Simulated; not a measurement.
Sm2+, configuration [Xe] 4f6. Calculated with a radial shooting solver on a logarithmic mesh with Libxc functionals: Dirac Kohn-Sham, PBEsol, spin-unpolarised, spherical densities, finite nucleus; open shells are shared between the two j in proportion to 2j + 1; Fermi nuclear charge, rms radius 5.0819 fm.

Unscreened Slater integrals over Kohn-Sham orbitals (cm^-1). Large and small components are both included.

\begin{tabular}{lr}
integral & value \\ \hline
F0(4f7/2,4f7/2) & 207830 \\
F2(4f7/2,4f7/2) & 94977 \\
F4(4f7/2,4f7/2) & 58873 \\
F6(4f7/2,4f7/2) & 42157 \\
F0(4f7/2,4f5/2) & 209380 \\
F2(4f7/2,4f5/2) & 95787 \\
F4(4f7/2,4f5/2) & 59395 \\
G2(4f7/2,4f5/2) & 95613 \\
G4(4f7/2,4f5/2) & 59292 \\
G6(4f7/2,4f5/2) & 42464 \\
F0(4f7/2,5p3/2) & 138940 \\
F2(4f7/2,5p3/2) & 49925 \\
G2(4f7/2,5p3/2) & 29018 \\
G4(4f7/2,5p3/2) & 21716 \\
F0(4f7/2,5p1/2) & 145170 \\
G4(4f7/2,5p1/2) & 24315 \\
F0(4f5/2,4f5/2) & 210960 \\
F2(4f5/2,4f5/2) & 96622 \\
F4(4f5/2,4f5/2) & 59933 \\
F0(4f5/2,5p3/2) & 139430 \\
F2(4f5/2,5p3/2) & 49650 \\
G2(4f5/2,5p3/2) & 28464 \\
G4(4f5/2,5p3/2) & 21369 \\
F0(4f5/2,5p1/2) & 145720 \\
G2(4f5/2,5p1/2) & 32210 \\
F0(5p3/2,5p3/2) & 118030 \\
F2(5p3/2,5p3/2) & 63537 \\
F0(5p3/2,5p1/2) & 121240 \\
G2(5p3/2,5p1/2) & 64678 \\
F0(5p1/2,5p1/2) & 124810 \\
\end{tabular}

The calculation behind this took 0.17 s (wall time) on one thread (processor not recorded).
